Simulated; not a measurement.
`BOB` + `N#C[SiH2]N[SiH3]` → `B[SiH2]N[SiH3]` + `BOC#N`  (redistribution)

Calculated with an electronic-structure code (gas phase, PBE0-D4/def2-TZVP geometries, no zero-point term in ΔE). CCSD(T)/CBS adds triple-zeta CCSD(T) − MP2 to the extrapolated MP2 energy (def2 sets, frozen cores). This one scheme is used for every species. DFT in def2-TZVPP. HSE06 is defined as in plane-wave codes. Each species was taken in one conformer, which may not be the lowest.

`BOB`:

Cartesian coordinates in Å:
```
B 0.096 0.918 -0.783
O -0.619 -0.130 -0.279
B -0.197 -0.939 0.737
H 1.174 1.176 -0.324
H -0.396 1.541 -1.676
H -0.929 -1.821 1.079
H 0.871 -0.745 1.246
```

`N#C[SiH2]N[SiH3]`:

Cartesian coordinates in Å:
```
N 1.374 1.872 2.507
C 0.976 0.921 1.994
Si 0.345 -0.605 1.133
N 0.380 -0.440 -0.566
Si -0.860 0.202 -1.598
H 1.238 -1.696 1.582
H -1.047 -0.780 1.596
H 1.276 -0.611 -1.002
H -0.496 1.534 -2.146
H -2.079 0.321 -0.761
H -1.107 -0.717 -2.740
```

`B[SiH2]N[SiH3]`:

Z-matrix (Å, degrees):
```
Si
N 1 1.733
B 1 2.003 2 113.1
H 1 1.490 2 107.6 3 124.8
H 1 1.502 2 113.1 3 -118.8
Si 2 1.725 1 128.4 3 -160.0
H 2 1.010 1 115.0 3 29.2
H 3 1.196 1 119.8 2 167.5
H 3 1.198 1 123.0 2 -15.5
H 6 1.491 2 113.5 1 -97.9
H 6 1.485 2 107.3 1 21.7
H 6 1.488 2 110.2 1 141.7
```

`BOC#N`:

Cartesian coordinates in Å:
```
B 0.701 0.680 0.201
O -0.593 0.225 0.368
C -1.031 -0.849 -0.194
N -1.476 -1.799 -0.670
H 1.447 0.060 -0.489
H 0.951 1.683 0.784
```

Question: Is it downhill or uphill in electronic energy at CCSD(T)/CBS, and by how much? (Estimate.)

Answer: Computed: Uphill: ΔE = +292.8 kJ/mol.

Question: What do these levels give: HSE06-D4, B2PLYP, PBE, MP2/def2-TZVPP, SCS-MP2/def2-TZVPP, HF/def2-QZVPP? (An estimate is asked.)

Answer: Computed: HSE06-D4 266.4, B2PLYP 289.9, PBE 256.7, MP2/def2-TZVPP 302.2, SCS-MP2/def2-TZVPP 300.4, HF/def2-QZVPP 298.8 kJ/mol.

Largest T1 diagnostic among the species: 0.016.

Leaving LDA and LC-ωPBE aside and taking each functional with its dispersion term where it has one, the values, not all of them listed here, spread over 35.2 kJ/mol, from revPBE-D4 to BHLYP-D4. From BLYP to BHLYP (50 % exact exchange), in def2-TZVPP and without D4, ΔE moves by +17.4 kJ/mol. At CCSD(T), def2-SVP lies −4.1 kJ/mol from the extrapolated value and def2-TZVPP −3.7 kJ/mol.

Wall times of runs on species here (6 to 12 atoms): revPBE-D4/def2-TZVPP single point (4 runs), 0.85 to 2.8 s each; BHLYP-D4/def2-TZVPP single point (4 runs), 1 to 3.4 s each; CCSD(T)/def2-SVP single point (4 runs), 0.75 to 4.7 s each; MP2/def2-QZVPP single point (3 runs), 9 to 23 s each; CCSD(T)/def2-TZVPP single point (4 runs), 5.5 s to 2.3 min each; PBE0-D4/def2-TZVP vibrational analysis (4 runs), 24 s to 2.5 min each. They ran on 2 to 4 threads of Arm Neoverse V1 or Intel Xeon Platinum 8259CL (where recorded). Some hosts were shared, and the program was a development build.
